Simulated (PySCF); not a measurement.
A PySCF script (with the pyscf-properties extension) for the NMR shieldings of `[SiH3]O/C(Br)=C/C1CC1`, C5H9BrOSi, on a GFN2-xTB geometry:

```python
import basis_set_exchange as bse
import numpy as np
from pyscf import gto, dft
from pyscf.prop import nmr

atoms = """
Si    3.694679    0.231903    0.298503
O     2.098030    0.213120    0.669740
C     1.008501    0.026567   -0.058636
Br    1.314988   -0.282185   -1.930446
C    -0.223158    0.045885    0.441305
C    -1.475910   -0.150768   -0.293224
C    -2.702663    0.613008    0.137329
C    -2.619902   -0.854899    0.391374
H     4.094156   -1.062256   -0.250220
H     4.177592    0.493707    1.642517
H     3.968440    1.296449   -0.664672
H    -0.304839    0.226039    1.505250
H    -1.359406   -0.327193   -1.354482
H    -3.368720    0.968388   -0.633362
H    -2.610170    1.283817    0.977780
H    -2.469715   -1.190997    1.406007
H    -3.228901   -1.518555   -0.202209
"""
names = dict.fromkeys(["Si", "O", "C", "Br", "H"], "pcSseg-1")
basis = {el: gto.basis.parse(bse.get_basis(n, elements=[el], fmt="nwchem")) for el, n in names.items()}
mol = gto.M(atom=atoms, basis=basis, charge=0, verbose=0)
mf = dft.RKS(mol, xc="PBE0")
mf.grids.level = 2
mf.grids.alignment = dft.numint.BLKSIZE   # the property module wants whole blocks of grid points
mf.conv_tol = 1e-9
mf.kernel()

calc = nmr.RKS(mf)   # GIAO
C = mf.mo_coeff
Co = C[:, mf.mo_occ > 0]
resp = mf.gen_response(singlet=True, hermi=2)
def vind(x):   # induced exchange potential for any number of trial vectors
    d = np.einsum("pi,xij,qj->xpq", C, 2 * x.reshape(-1, C.shape[1], Co.shape[1]), Co, optimize=True)
    return np.einsum("xpq,pi,qj->xij", resp(d - d.transpose(0, 2, 1)), C, Co, optimize=True).ravel()
mo1, _ = nmr.rhf.solve_mo1(calc, with_cphf=vind)
sigma = calc.kernel(mo1)
for i, s in enumerate(sigma):   # ppm
    print("%2d %-2s %9.2f" % (i, mol.atom_pure_symbol(i), np.trace(s) / 3))
```

Problem. Give the expected output.

Solution. 
```
 0 Si    391.21
 1 O     214.23
 2 C      38.28
 3 Br   2099.98
 4 C      67.06
 5 C     171.46
 6 C     178.09
 7 C     178.08
 8 H      26.65
 9 H      27.03
10 H      26.64
11 H      27.07
12 H      30.10
13 H      30.94
14 H      31.43
15 H      31.43
16 H      30.94
```

These numbers come from an equivalent density-fitted implementation of the same equations, which agrees with the script to about 0.01 ppm for H and up to a few tenths of a ppm for heavy atoms, so last digits may differ.

Relativistic effects, spin–orbit coupling among them, are left out; they matter for Br and for the light atoms bonded to it.

Size and cost of the density-fitted run: 212 basis functions, 78 s wall time on 1 thread of an Arm Neoverse N1, shared host; peak memory 0.9 GiB.
